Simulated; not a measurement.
`BB(C)C` + `O[SiH](F)F` → `B[Si](O)(F)F` + `CBC` at 400 K and 1 bar (formal exchange of groups at a B–B bond).

Isolated molecules relaxed with PBE0-D4/def2-TZVP; ΔE leaves out vibrations. CCSD(T)/CBS is the MP2 limit (def2-TZVPP, def2-QZVPP) plus CCSD(T) − MP2 in def2-TZVPP, frozen cores. Each species was taken in one conformer, which may not be the lowest.

```csv
species,CCSD(T)/CBS energy (Eh),H − E (kJ/mol),S (J/(mol·K))
`BB(C)C`,-130.47941,284.9,354.9
`O[SiH](F)F`,-565.23707,100.0,320.8
`B[Si](O)(F)F`,-590.59738,139.0,375.4
`CBC`,-105.11307,246.9,312.0
```

H − E and S are ideal-gas, rigid-rotor, harmonic terms from PBE0-D4/def2-TZVP, for one conformer and one mirror image of each species. 1 Eh = 2625.50 kJ/mol, R = 8.31446 J/(mol·K).

By hand: ΔE, ΔH, ΔS and ΔG.

ΔE = (-590.59738) + (-105.11307) − (-130.47941) − (-565.23707) = 0.00603 Eh = 15.8 kJ/mol. Δ(H − E) = 139.0 + 246.9 − 284.9 − 100.0 = 1.0, so ΔH = 16.8 kJ/mol. ΔS = 375.4 + 312.0 − 354.9 − 320.8 = 11.7 J/(mol·K). ΔG = 16.8 − 400 × (11.7)/1000 = 12.1 kJ/mol.

By hand: the equilibrium constant, and the temperature at which ΔG would vanish if ΔH and ΔS stayed fixed.

log₁₀ K = −ΔG/(RT ln 10) = -1.6. ΔG = 0 at ΔH/ΔS = 1436 K, though so small a ΔS makes that figure unsure.

The number of gas molecules stays the same, so ΔS is small and ΔH decides. A doubt of 5 kJ/mol in ΔE shifts log₁₀ K by 0.7 here. Other conformers and mirror images would add mixing entropy, several J/(mol·K) or more a flexible species. These are equilibria of isolated gas molecules and say nothing of rates. Largest T1 diagnostic: 0.012 (customary marks: 0.02 for closed shells, 0.045 for open ones).

Wall times of runs on species here (6 to 12 atoms): PBE0-D4/def2-TZVPP single point (4 runs), 2.1 to 3 s each; MP2/def2-QZVPP single point (4 runs), 8 to 23 s each; PBE0-D4/def2-TZVP relaxation (4 runs), 17 to 31 s each; CCSD(T)/def2-TZVPP single point (4 runs), 24 s to 5.7 min each; PBE0-D4/def2-TZVP vibrational analysis (4 runs), 49 s to 2.4 min each. They ran on 2 threads of Arm Neoverse V2 (where recorded). Some hosts were shared with other jobs. The program was a development build.
